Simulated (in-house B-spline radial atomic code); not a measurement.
Radial electron density of Rn X (Rn9+), [Xe] 4f14 5d9. Method: Dirac-Kohn-Sham wB97X, spherical fractional occupations, exact exchange averaged over the configuration, Fermi nucleus of rms radius 5.6915 fm. Calculated with a radial B-spline atomic code at the basis-set limit.

Columns: r (bohr), 4πr²n(r) (electrons per bohr), bar.

```
0.000351    3.439 #
 0.00043    4.694 #
0.000529    6.413 ##
0.000649    8.677 ##
0.000797    11.69 ###
0.000978    15.62 ####
  0.0012    20.71 ######
 0.00147    27.15 #######
 0.00181    35.44 ##########
 0.00222     45.4 ############
 0.00273     57.4 ###############
 0.00335    70.97 ###################
 0.00412    85.83 #######################
 0.00505    100.5 ###########################
  0.0062    113.9 ###############################
 0.00762    123.9 #################################
 0.00935    128.7 ###################################
  0.0115    127.6 ##################################
  0.0141    121.9 #################################
  0.0173    115.4 ###############################
  0.0213    114.1 ###############################
  0.0261    122.6 #################################
   0.032      140 ######################################
  0.0393    157.8 ###########################################
  0.0483    163.2 ############################################
  0.0593    151.3 #########################################
  0.0728    134.3 ####################################
  0.0894    132.4 ####################################
    0.11    148.3 ########################################
   0.135    155.2 ##########################################
   0.165    132.4 ####################################
   0.203    99.14 ###########################
   0.249    93.24 #########################
   0.306    106.7 #############################
   0.376    100.1 ###########################
   0.462    68.26 ##################
   0.567    41.16 ###########
   0.696     31.7 #########
   0.855    27.46 #######
    1.05    18.83 #####
    1.29    9.102 ##
    1.58    3.005 #
    1.94   0.6003 
    2.38  0.07259 
    2.93  0.00423 
     3.6 0.0001124
```

On this grid the curve has 4 maxima, near 0.00935, 0.0483, 0.135, 0.306 bohr.

The 5p3/2 radial function P(r) = rR(r), positive near the nucleus, with its small component Q(r) (sign convention: Q ≈ (P' + κP/r)/2c):

```json
{"r (bohr)": "0.000797", "P": "0.001445", "Q": "-0.0002336"}
{"r (bohr)": "0.0012", "P": "0.003088", "Q": "-0.0005023"}
{"r (bohr)": "0.00181", "P": "0.006561", "Q": "-0.001068"}
{"r (bohr)": "0.00273", "P": "0.01375", "Q": "-0.00224"}
{"r (bohr)": "0.00412", "P": "0.02824", "Q": "-0.004619"}
{"r (bohr)": "0.0062", "P": "0.05592", "Q": "-0.009217"}
{"r (bohr)": "0.00935", "P": "0.1058", "Q": "-0.01769"}
{"r (bohr)": "0.0141", "P": "0.1854", "Q": "-0.03184"}
{"r (bohr)": "0.0213", "P": "0.287", "Q": "-0.05194"}
{"r (bohr)": "0.032", "P": "0.3551", "Q": "-0.07206"}
{"r (bohr)": "0.0483", "P": "0.269", "Q": "-0.0768"}
{"r (bohr)": "0.0728", "P": "-0.07469", "Q": "-0.04596"}
{"r (bohr)": "0.11", "P": "-0.4649", "Q": "0.01395"}
{"r (bohr)": "0.165", "P": "-0.2802", "Q": "0.04513"}
{"r (bohr)": "0.249", "P": "0.5157", "Q": "0.00958"}
{"r (bohr)": "0.376", "P": "0.5399", "Q": "-0.02851"}
{"r (bohr)": "0.696", "P": "-1.155", "Q": "0.003961"}
{"r (bohr)": "1.05", "P": "-1.04", "Q": "0.01314"}
{"r (bohr)": "1.58", "P": "-0.3152", "Q": "0.004608"}
{"r (bohr)": "2.38", "P": "-0.02713", "Q": "0.0004033"}
```

The calculation behind this took 6.3 s of wall time on one thread (processor not recorded).
